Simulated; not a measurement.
`C[SiH](F)CO` + CH₄ → `CC[SiH](C)F` + H₂O  (formal exchange of groups at a C–O bond)

Program: an electronic-structure code. Geometries: PBE0-D4/def2-TZVP. ΔE: electronic, gas phase. CBS: MP2 limit from def2 TZ/QZ plus the TZ coupled-cluster correction, frozen cores. This one scheme is used for every species. Functionals use def2-TZVPP. One conformer a species, not always the lowest.

```csv
species,PBE0-D4 energy (Eh)
`C[SiH](F)CO`,-544.78298
CH₄,-40.47612
`CC[SiH](C)F`,-508.89957
H₂O,-76.38097
```

Q: Work out ΔE.

A: ΔE = (-508.89957) + (-76.38097) − (-544.78298) − (-40.47612) = -0.02144 Eh = -56.3 kJ/mol. CCSD(T)/CBS gives -62.9 kJ/mol.

Largest T1 diagnostic among the species: 0.011.

In def2-TZVPP, CCSD(T) changes the Hartree–Fock value by −9.9 kJ/mol (the triples alone add −0.1 kJ/mol) and MP2 changes it by −16.5 kJ/mol. The D4 term adds −5.1 kJ/mol with B3LYP and −3.0 kJ/mol with PBE0; it sums over pairs of atoms, weighted by their polarisabilities, and B3LYP, whose exchange is more repulsive, gets the larger term.

B3LYP here is the variant with VWN-RPA as its local correlation; programs differ in this.

Wall times of runs on species here (3 to 14 atoms): PBE0-D4/def2-TZVPP single point (4 runs), 0.2 to 3 s each; CCSD(T)/def2-TZVPP single point (4 runs), 0.3 s to 3.6 min each. They ran on 2 to 4 threads of AMD EPYC 9R45 or Arm Neoverse V1 (where recorded). Some hosts were shared, so the times are rough. The program was a development build.
